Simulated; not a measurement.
A set of 12 reactions (substitution), with CCSD(T)/CBS values in kJ/mol:

```csv
reaction,ΔE
`BB(C)C[SiH3]` + `CCCCO` → `CCCCOC` + `BBC[SiH3]`,83.4
`CC(=N)C[SiH3]` + H–F → `FC[SiH3]` + `CC=N`,100.7
`C=CCSC(F)(F)F` + `N[SiH3]` → `C=CCN[SiH3]` + `FC(F)(F)S`,37.6
`C=C([SeH])[SiH2]F` + H–F → `C=C(F)[SeH]` + `F[SiH3]`,99.0
`FCC(F)OC(F)F` + `CSS` → `CSSCF` + `FCOC(F)F`,7.5
`BC=C` + `C=CCN[SiH3]` → `C=CCN([SiH3])C=C` + BH₃,57.6
`CBCO` + `[Cl][InH][SeH]` → `C[Se][InH][Cl]` + `BCO`,55.3
`CO[SiH](Cl)OC` + `[CH3][SbH][SH]` → `C[S][SbH][CH3]` + `CO[SiH](O)Cl`,-48.4
`CC(=N)C[SiH3]` + `[CH3][Mg][OH]` → `C[O][Mg][CH3]` + `N=CC[SiH3]`,83.3
`N#CC(F)CO` + `BCO` → `BCOCO` + `N#CCF`,19.4
`N=[C](O)[AlH2]` + HBr → `N=C(O)Br` + `[AlH3]`,78.6
`C=C(C)C(=O)OC` + `C#CCO` → `C#CCOC(=O)OC` + `C=CC`,-2.6
```

Isolated molecules relaxed with PBE0-D4/def2-TZVP; ΔE leaves out vibrations. CCSD(T)/CBS adds triple-zeta CCSD(T) − MP2 to the extrapolated MP2 energy (def2 sets, frozen cores). This one scheme is used for every species. Functionals use def2-TZVPP. B3LYP here is the variant with VWN-RPA as its local correlation; programs differ in this. Elements past krypton have def2 core potentials. For Br, In, Mg, Sb, Se outer-core shells are correlated without core-valence functions, which leaves a few kJ/mol of doubt a bond. Scalar relativity is left out up to krypton. Each species was taken in one conformer, which may not be the lowest. Close contacts that the SMILES don't draw, and that count in the energies: O···B 1.68 Å in `BCO`.

(1) Give the mean, mean absolute and largest difference (level minus CCSD(T)/CBS, kJ/mol) for: PBE-D4, r2SCAN-D4, ωB97X-V, B2PLYP, PBE, PBE0, B3LYP, MP2/def2-TZVPP, SCS-MP2/def2-TZVPP, CCSD/def2-TZVPP, CCSD(T)/def2-TZVPP, HF/def2-QZVPP, MP2/def2-QZVPP, HF/CBS(def2). (Estimate.)

The largest T1 diagnostic in the set is 0.015, for `N=[C](O)[AlH2]` (customary mark 0.02).

CCSD(T)/CBS is a level of theory with its own doubt, and the functionals carry their triple-zeta basis error, so these figures describe this set and don't rank the functionals.

Results:

(1) Computed: 
```json
{"level": "PBE-D4", "mean": "-5.1", "mean absolute": "5.7", "largest": "-17.8"}
{"level": "r2SCAN-D4", "mean": "-3.9", "mean absolute": "5.1", "largest": "-19.1"}
{"level": "ωB97X-V", "mean": "-5.3", "mean absolute": "7.5", "largest": "-22.8"}
{"level": "B2PLYP", "mean": "-4.8", "mean absolute": "7.0", "largest": "-17.9"}
{"level": "PBE", "mean": "-6.2", "mean absolute": "7.9", "largest": "-25.8"}
{"level": "PBE0", "mean": "-4.0", "mean absolute": "6.6", "largest": "-19.4"}
{"level": "B3LYP", "mean": "-7.4", "mean absolute": "12.6", "largest": "-31.0"}
{"level": "MP2/def2-TZVPP", "mean": "0.2", "mean absolute": "5.2", "largest": "11.4"}
{"level": "SCS-MP2/def2-TZVPP", "mean": "-3.2", "mean absolute": "3.7", "largest": "-7.6"}
{"level": "CCSD/def2-TZVPP", "mean": "-2.2", "mean absolute": "5.1", "largest": "-8.8"}
{"level": "CCSD(T)/def2-TZVPP", "mean": "-2.0", "mean absolute": "3.3", "largest": "-6.4"}
{"level": "HF/def2-QZVPP", "mean": "-8.0", "mean absolute": "21.2", "largest": "-41.0"}
{"level": "MP2/def2-QZVPP", "mean": "1.4", "mean absolute": "6.1", "largest": "13.6"}
{"level": "HF/CBS(def2)", "mean": "-7.9", "mean absolute": "21.2", "largest": "-41.1"}
```

Wall times of runs on species here (2 to 18 atoms): PBE-D4/def2-TZVPP single point (44 runs), 0.2 to 23 s each on 2 to 4 threads, plus one NVIDIA H100 GPU for 7 of the runs; r2SCAN-D4/def2-TZVPP single point (44 runs), 0.5 to 20 s each on 2 to 4 threads, plus one NVIDIA H100 GPU for 7 of the runs; wB97X-V/def2-TZVPP single point (44 runs), 0.4 to 20 s each on 2 to 4 threads, plus one NVIDIA H100 GPU for 7 of the runs; MP2/def2-QZVPP single point (37 runs), 3.4 to 54 s each on 2 to 4 threads, plus one NVIDIA H100 GPU for 8 of the runs; PBE0-D4/def2-TZVP relaxation (44 runs), 0.76 to 67 s each on 2 to 4 threads, plus one NVIDIA H100 GPU for 8 of the runs; PBE0-D4/def2-TZVP vibrational analysis (29 runs), 1.2 s to 4.2 min each on 2 to 4 threads. They ran on various AMD EPYC and Arm Neoverse processors (where recorded). Some hosts and some GPUs were shared, so the times are rough. The program was a development build.
